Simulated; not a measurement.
`F[SiH2][CH2][SnH2][F]` + CH₃NH₂ → `C[NH][SnH2][F]` + `C[SiH2]F`  (ligand exchange at the Sn–C bond)

Computed with an electronic-structure code on PBE0-D4/def2-TZVP structures; ΔE is electronic, products minus reactants. CCSD(T)/CBS adds triple-zeta CCSD(T) − MP2 to the extrapolated MP2 energy (def2 sets, frozen cores). Functionals use def2-TZVPP. Elements past krypton have def2 core potentials. For Sn outer-core shells are correlated without core-valence functions, which leaves a few kJ/mol of doubt a bond. Each species was taken in one conformer, which may not be the lowest.

`F[SiH2][CH2][SnH2][F]`:

Cartesian coordinates in Å:
```
F -1.881 -1.678 -1.606
Si -1.313 -0.390 -0.833
C 0.348 -0.823 -0.121
Sn 1.219 0.809 0.937
F -0.133 2.179 0.737
H -2.284 -0.061 0.236
H -1.200 0.700 -1.828
H 1.032 -1.115 -0.922
H 0.250 -1.665 0.569
H 2.611 1.467 0.211
H 1.351 0.577 2.618
```

CH₃NH₂:

Z-matrix (Å, degrees):
```
C
N 1 1.453
H 1 1.092 2 109.4
H 1 1.100 2 115.4 3 -121.6
H 1 1.092 2 109.4 3 116.8
H 2 1.012 1 110.6 3 62.6
H 2 1.012 1 110.6 3 -179.3
```

`C[NH][SnH2][F]`:

Cartesian coordinates in Å:
```
C 0.880 -1.059 -0.584
N 0.543 -0.212 0.546
Sn -0.827 1.232 0.393
F -2.561 0.432 0.070
H 1.858 -1.526 -0.431
H 0.958 -0.452 -1.491
H 0.151 -1.854 -0.783
H 0.510 -0.730 1.412
H -0.522 2.136 -1.012
H -0.991 2.034 1.880
```

`C[SiH2]F`:

```xyz
8

C     0.796    0.242    0.526
Si   -0.696   -0.180   -0.489
F    -1.385   -1.502    0.103
H     1.526   -0.571    0.507
H     1.278    1.140    0.130
H     0.522    0.434    1.566
H    -1.710    0.904   -0.444
H    -0.331   -0.467   -1.899
```

Is it downhill or uphill in electronic energy at CCSD(T)/CBS, and by how much? (An estimate is asked.)

Computed: Downhill: ΔE = -0.07 eV.

What do these levels give: r2SCAN-D4, PBE0-D4, MP2/def2-TZVPP, CCSD/def2-TZVPP, HF/def2-QZVPP, HF/CBS(def2)? (Estimate.)

The program gave: r2SCAN-D4 -0.10, PBE0-D4 -0.06, MP2/def2-TZVPP -0.07, CCSD/def2-TZVPP -0.07, HF/def2-QZVPP -0.14, HF/CBS(def2) -0.15 eV.

Largest T1 diagnostic among the species: 0.013.

In def2-TZVPP, CCSD(T) changes the Hartree–Fock value by +0.07 eV (the triples alone add +0.00 eV) and MP2 changes it by +0.07 eV.

Wall times of runs on species here (7 to 11 atoms): PBE0-D4/def2-TZVPP single point (4 runs), 1.1 to 6 s each on 2 to 4 threads; CCSD(T)/def2-TZVPP single point (4 runs), 1.9 s to 1.8 min each on 2 to 4 threads, plus one NVIDIA H100 GPU for 2 of the runs; MP2/def2-QZVPP single point (4 runs), 3.8 to 13 s each on 2 to 4 threads, plus one NVIDIA H100 GPU for one of the runs; PBE0-D4/def2-TZVP vibrational analysis (3 runs), 25 to 94 s each on 2 to 4 threads. They ran on AMD EPYC 7B13 or AMD EPYC 7R13 (where recorded). Some hosts and some GPUs were shared with other jobs. The program was a development build.
